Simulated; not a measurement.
Ti15+, 7 electrons, occupied as [He] 2p3 3s2 (not the ground configuration). Method: Dirac Kohn-Sham, PBEsol, spin-unpolarised, spherical densities, finite nucleus; open shells are shared between the two j in proportion to 2j + 1; Fermi nuclear charge, rms radius 3.5921 fm; computed with a radial shooting solver on a logarithmic mesh with Libxc functionals.

Radial electron density D(r) = 4 pi r^2 rho(r):

```
   r/bohr * D(r) (the largest magnitude, 24.4, reaches the edge; | marks zero)
 0.002562 |*
 0.003179 | *
 0.003977 |  *
 0.004936 |   *
 0.006127 |     *
 0.007665 |       *
 0.009513 |           *
   0.0119 |                *
  0.01477 |                     *
  0.01848 |                             *
  0.02293 |                                    *
  0.02846 |                                            *
  0.03561 |                                                   *
   0.0442 |                                                      *
  0.05529 |                                                     *
  0.06862 |                                                *
  0.08585 |                                        *
   0.1066 |                                 *
   0.1322 |                             *
   0.1654 |                             *
   0.2053 |                            *
   0.2569 |                        *
   0.3188 |               *
   0.3989 |        *
    0.495 |      *
   0.6144 |        *
   0.7686 |       *
    0.954 |   *
    1.193 |*
    1.481 *
    1.853 *
```

D(r) has 3 maxima, at r = 0.0475, 0.181, 0.660 bohr, and minima at 0.152, 0.476 bohr, inside which lie 2.50, 5.10 electrons.

The calculation behind this needed 0.06 s on one thread (processor not recorded).
